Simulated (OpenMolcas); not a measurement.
An OpenMolcas run meant for At3+ (ANO-RCC-VDZ, DKH2; inactive shells 1s 2s 2p 3s 3p 3d 4s 4p 4d 4f 5s 5p 5d; intended active space 4 electrons in 8 orbitals (6s 6p 7s 7p)). One step of its input:

```
&CASPT2
Multistate=3 1 2 3
Frozen=15 19
IPEA=2.0
Imaginary=0.1
MaxIter=60
WThr=0.0 0.3 0.05
PrWF=0.5
NoMix
```

The run finished. Its levels beside those of a sound run (SS-CASPT2, IPEA 0.25 Eh, imaginary shift 0.1 Eh (closed shells correlated: 5d)), in cm⁻¹ above each run's lowest level:

```csv
Level,This run,Usual run
6s² 6p² ³P₀,0.0,0.0
6s² 6p² ³P₁,24813,24831
6s² 6p² ³P₂ [51 %],31846,31836
6s² 6p² ¹D₂ [51 %],61372,61361
6s² 6p² ¹S₀,73754,73700
6s 6p³ ⁵S°₂,109226,109253
6s 6p³ ³D°₁ [64 %],138067,137841
```

Question: Which setting is unsound, and how much does it matter here?

Answer: The IPEA shift is far above its usual 0.25 hartree. Against the sound run the excited levels shown move by 58 cm-1 on average and by 230 cm-1 at most.

CASPT2 does not keep the components of a term degenerate, so their means are used; among the terms shown or strongly mixed into the levels shown the widest spread is 22 cm-1 (6s 6p³ ³D°, this run). The run also gave levels led by 6s² 6p 7p, which use shells meant for correlation; these and all levels above them are left out. Terms of s pⁿ other than that of highest spin mix with s² pⁿ⁻² d, which this space lacks; all of them can be thousands of cm-1 off, and some have no real level of that name. Spin-orbit splittings of 6p shells tend to come out small when the coupling is added on scalar orbitals. The basis is small and was not contracted for so high a charge. Levels of configurations outside the active space are missing.

A share in square brackets marks a mixed level and gives the weight of the term that names it, the lowest over the columns. ° marks odd parity.

Two timed runs behind this took 3.9 s of wall time each, on one thread (processor not recorded). Launch command: `OMP_NUM_THREADS=1 MOLCAS_MEM=2252 MOLCAS_PROJECT=a pymolcas a.inp > a.log`.
